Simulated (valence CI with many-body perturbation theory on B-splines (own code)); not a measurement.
**Es⁸⁵⁺: electric-dipole lines**

Calculated by valence CI with perturbative core correlation (CI+MBPT): four valence electrons over a frozen Dirac-Fock core [Ne], radial functions for each j: 11 s, 11 p, 10 d, 8 f, 5 g, 2 h, with the one-electron correlation potential Σ1, the two-electron term Σ2, the three-electron term Σ3, Breit, model QED; selected CI, second order for the rest, scaled by the run's own slope (own B-spline code, finite nucleus).

No measured spectrum was set against this ion. As an estimate, large intervals hold to a few tenths of a per cent, small ones and those within an open d or f shell to about a per cent. Among the levels kept, up to 610 cm⁻¹ of a level comes from second order outside the variational space, and about a tenth of that is noise between levels of different J, which matters for small intervals.

Lines 51 to 100 of 539 in falling wavelength, among levels below 46234 × 10³ cm⁻¹, chosen from the strongest by gf and those to the six lowest levels. Wavelengths and rates use the calculated energies. Electric multipoles are in the length gauge with retardation, E1 and E2 with the static RPA response of the core. Weak lines are less certain than strong ones. Lines between different terms over intervals too small for the method are left out, as are lines whose strength nearly cancels. Where a level lies close to another of its J and parity, the split of strength between their lines is uncertain. The highest levels of a list are the least certain.

Levels are named by their leading jj configuration (3d3/2^4 stands for four electrons in 3d with j = 3/2), which in mixed levels can hold well under half, so a name can repeat and another be missing. Letters in brackets count levels of one name in rising energy.

| λ vac (nm) | Upper | Lower | A (s⁻¹) | S (a.u.) with core polarisation | S without |
| --- | --- | --- | --- | --- | --- |
| 3.941 | (3s 3p3/2 3d3/2^2) J=3 [a] | (3s 3p3/2^2 3d3/2) J=4 | 1.11e+11 | 2.35e-02 | 2.37e-02 |
| 3.940 | (3p1/2^2 3d3/2^2) J=2 | (3p1/2^2 3p3/2 3d3/2) J=2 | 9.66e+10 | 1.46e-02 | 1.47e-02 |
| 3.933 | (3p1/2^2 3p3/2 3d5/2) J=2 | (3s 3p1/2 3p3/2 3d5/2) J=3 [b] | 1.18e+11 | 1.77e-02 | 1.79e-02 |
| 3.930 | (3p1/2^2 3d3/2 3d5/2) J=2 | (3s 3p1/2 3d3/2 3d5/2) J=3 [b] | 1.25e+11 | 1.87e-02 | 1.89e-02 |
| 3.926 | (3p1/2^2 3d3/2^2) J=2 | (3s 3p1/2 3d3/2^2) J=3 | 1.54e+11 | 2.29e-02 | 2.32e-02 |
| 3.909 | (3p1/2^2 3p3/2 3d5/2) J=4 | (3s 3p1/2 3p3/2 3d5/2) J=5 | 7.44e+10 | 1.97e-02 | 2.00e-02 |
| 3.908 | (3s 3p1/2 3d3/2^2) J=3 | (3s 3p1/2 3p3/2 3d3/2) J=4 | 1.07e+11 | 2.20e-02 | 2.22e-02 |
| 3.907 | (3p1/2^2 3p3/2^2) J=2 | (3s 3p1/2 3p3/2^2) J=3 | 1.41e+11 | 2.08e-02 | 2.10e-02 |
| 3.902 | (3p1/2^2 3d5/2^2) J=4 | (3s 3p1/2 3d5/2^2) J=5 | 1.44e+11 | 3.79e-02 | 3.84e-02 |
| 3.886 | (3p1/2^2 3d3/2 3d5/2) J=4 | (3s 3p1/2 3d3/2 3d5/2) J=5 | 1.45e+11 | 3.79e-02 | 3.83e-02 |
| 3.838 | (3s 3p1/2 3d3/2 3d5/2) J=3 [b] | (3s 3p1/2 3p3/2 3d5/2) J=4 [b] | 5.89e+10 | 1.15e-02 | 1.16e-02 |
| 3.832 | (3p1/2^2 3d3/2 3d5/2) J=3 | (3s 3p1/2 3d3/2 3d5/2) J=4 [a] | 1.42e+11 | 2.75e-02 | 2.78e-02 |
| 3.819 | (3p1/2^2 3p3/2 3d3/2) J=1 | (3p1/2^2 3p3/2^2) J=2 | 1.49e+11 | 1.23e-02 | 1.24e-02 |
| 3.805 | (3s 3p1/2^2 3d3/2) J=1 | (3s 3p1/2^2 3p3/2) J=2 | 1.50e+10 | 1.22e-03 | 1.24e-03 |
| 3.761 | (3s 3p1/2 3d3/2 3d5/2) J=4 [b] | (3s 3p1/2 3p3/2 3d5/2) J=4 [b] | 4.38e+10 | 1.03e-02 | 1.05e-02 |
| 3.745 | (3s 3p1/2 3d3/2 3d5/2) J=4 [a] | (3s 3p1/2 3p3/2 3d5/2) J=5 | 6.60e+10 | 1.54e-02 | 1.56e-02 |
| 3.675 | (3s 3p1/2^2 3d3/2) J=2 | (3s 3p1/2^2 3p3/2) J=2 | 1.60e+10 | 1.96e-03 | 1.97e-03 |
| 3.627 | (3p1/2^2 3p3/2 3d3/2) J=3 | (3s 3p1/2 3p3/2 3d3/2) J=4 | 5.70e+10 | 9.40e-03 | 9.52e-03 |
| 3.542 | (3p1/2^2 3p3/2 3d5/2) J=4 | (3s 3p1/2 3p3/2 3d5/2) J=4 [a] | 6.25e+10 | 1.23e-02 | 1.25e-02 |
| 3.238 | (3s^2 3p1/2 3d3/2) J=1 | (3s^2 3p1/2 3p3/2) J=2 | 2.41e+10 | 1.21e-03 | 1.23e-03 |
| 3.139 | (3s^2 3p1/2 3d3/2) J=1 | (3s^2 3p1/2 3p3/2) J=1 | 2.10e+09 | 9.62e-05 | 9.66e-05 |
| 2.184 | (3s 3p1/2 3d5/2^2) J=3 [b] | (3s^2 3d3/2 3d5/2) J=2 | 1.58e+11 | 5.67e-03 | 5.72e-03 |
| 2.146 | (3s 3p1/2 3d5/2^2) J=4 [b] | (3s^2 3d3/2 3d5/2) J=3 | 2.98e+11 | 1.31e-02 | 1.32e-02 |
| 2.105 | (3s 3p1/2 3d3/2 3d5/2) J=3 [e] | (3s^2 3d3/2^2) J=2 | 3.62e+11 | 1.17e-02 | 1.18e-02 |
| 2.073 | (3p1/2^2 3d5/2^2) J=4 | (3s 3p1/2 3d3/2 3d5/2) J=3 [d] | 2.01e+11 | 7.97e-03 | 8.04e-03 |
| 2.016 | (3s 3p1/2 3d5/2^2) J=3 [b] | (3s 3p1/2 3p3/2 3d5/2) J=2 [d] | 8.74e+11 | 2.47e-02 | 2.49e-02 |
| 2.004 | (3s 3p1/2 3d3/2 3d5/2) J=3 [c] | (3s 3p1/2 3p3/2 3d3/2) J=3 [c] | 2.29e+11 | 6.36e-03 | 6.42e-03 |
| 2.001 | (3s 3p1/2^2 3d5/2) J=3 | (3s^2 3p1/2 3d3/2) J=2 | 2.08e+10 | 5.75e-04 | 5.80e-04 |
| 1.992 | (3s 3p1/2 3d5/2^2) J=2 [b] | (3s 3p1/2 3p3/2 3d5/2) J=2 [d] | 2.66e+11 | 5.20e-03 | 5.25e-03 |
| 1.985 | (3s 3p1/2 3d3/2 3d5/2) J=4 [b] | (3s 3p1/2 3p3/2 3d3/2) J=3 [c] | 5.76e+11 | 2.00e-02 | 2.02e-02 |
| 1.981 | (3s 3p1/2 3d5/2^2) J=4 [a] | (3s 3p1/2 3p3/2 3d5/2) J=3 [b] | 2.10e+11 | 7.26e-03 | 7.32e-03 |
| 1.980 | (3s 3p1/2 3d5/2^2) J=3 [a] | (3s 3p1/2 3p3/2 3d5/2) J=2 [c] | 3.00e+11 | 8.04e-03 | 8.11e-03 |
| 1.977 | (3s 3p1/2 3d5/2^2) J=5 | (3s 3p1/2 3p3/2 3d5/2) J=4 [c] | 6.88e+11 | 2.89e-02 | 2.91e-02 |
| 1.976 | (3s 3p1/2 3d3/2 3d5/2) J=2 [b] | (3s 3p1/2 3p3/2 3d3/2) J=1 [c] | 2.60e+11 | 4.96e-03 | 5.00e-03 |
| 1.974 | (3s 3p1/2 3d5/2^2) J=4 [b] | (3s 3p1/2 3p3/2 3d5/2) J=3 [d] | 1.03e+12 | 3.52e-02 | 3.55e-02 |
| 1.964 | (3s 3p1/2 3d5/2^2) J=3 [b] | (3s 3p1/2 3p3/2 3d5/2) J=3 [d] | 4.56e+11 | 1.19e-02 | 1.21e-02 |
| 1.962 | (3s^2 3d5/2^2) J=2 | (3s^2 3p3/2 3d5/2) J=1 | 7.68e+11 | 1.43e-02 | 1.44e-02 |
| 1.961 | (3s 3p1/2 3p3/2 3d5/2) J=2 [b] | (3s 3p1/2 3p3/2^2) J=2 [b] | 3.86e+11 | 7.18e-03 | 7.25e-03 |
| 1.960 | (3s 3p3/2^2 3d5/2) J=1 [a] | (3s 3p3/2^3) J=2 | 8.28e+11 | 9.23e-03 | 9.31e-03 |
| 1.959 | (3s 3p1/2 3d5/2^2) J=3 [b] | (3s 3p1/2 3p3/2 3d5/2) J=2 [c] | 6.86e+11 | 1.78e-02 | 1.80e-02 |
| 1.957 | (3s^2 3d5/2^2) J=4 | (3s^2 3p3/2 3d5/2) J=3 | 2.04e+12 | 6.81e-02 | 6.87e-02 |
| 1.955 | (3s 3p3/2^2 3d5/2) J=3 [a] | (3s 3p3/2^3) J=2 | 4.47e+11 | 1.15e-02 | 1.17e-02 |
| 1.952 | (3p1/2^2 3d5/2^2) J=2 | (3p1/2^2 3p3/2 3d5/2) J=1 | 4.65e+11 | 8.52e-03 | 8.59e-03 |
| 1.951 | (3s 3p1/2 3d3/2 3d5/2) J=4 [b] | (3s 3p1/2 3p3/2 3d3/2) J=3 [b] | 3.82e+11 | 1.26e-02 | 1.27e-02 |
| 1.949 | (3s 3p1/2 3d3/2 3d5/2) J=1 [b] | (3s 3p1/2 3p3/2 3d3/2) J=1 [c] | 6.92e+11 | 7.59e-03 | 7.66e-03 |
| 1.944 | (3p1/2^2 3d5/2^2) J=4 | (3s 3p1/2 3d3/2 3d5/2) J=3 [c] | 3.90e+11 | 1.27e-02 | 1.28e-02 |
| 1.942 | (3s 3p1/2 3d5/2^2) J=2 [b] | (3s 3p1/2 3p3/2 3d5/2) J=1 [c] | 3.82e+11 | 6.91e-03 | 6.97e-03 |
| 1.942 | (3s 3p1/2 3d5/2^2) J=2 [b] | (3s 3p1/2 3p3/2 3d5/2) J=3 [d] | 2.67e+11 | 4.82e-03 | 4.87e-03 |
| 1.942 | (3p1/2^2 3d5/2^2) J=4 | (3s 3p1/2 3d3/2 3d5/2) J=3 [b] | 7.04e+11 | 2.29e-02 | 2.31e-02 |
| 1.940 | (3s 3p1/2 3d3/2 3d5/2) J=2 [d] | (3s 3p1/2 3p3/2 3d3/2) J=1 [d] | 6.47e+11 | 1.16e-02 | 1.17e-02 |

Timing: the calculation behind this took 1.8 min on one thread of Arm Neoverse V1. The host was shared with other jobs, which can slow a run.
